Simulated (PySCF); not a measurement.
The PySCF input:
```python
from pyscf import gto, scf, solvent

mol = gto.M(
    atom='''
O    -0.00000000   -0.00000000   -0.54957279
O     0.00000000    0.00000000    0.54957279
''',
    basis='def2-tzvp',
    charge=1,
    spin=1,
    verbose=3,
)

mf = scf.UHF(mol)
mf = mf.PCM()
mf.with_solvent.method = 'IEF-PCM'
mf.with_solvent.eps = 4.7113
mf.with_solvent.vdw_scale = 1.4
mf.kernel()
mf.analyze()
```

Question: What does this run give for the total energy, nuclear repulsion energy?

Answer: 
* **total energy**: -149.3268 Eh
* **nuclear repulsion energy**: 30.8124 Eh

These values belong to the state on which the SCF converged, which isn't shown to be the lowest.
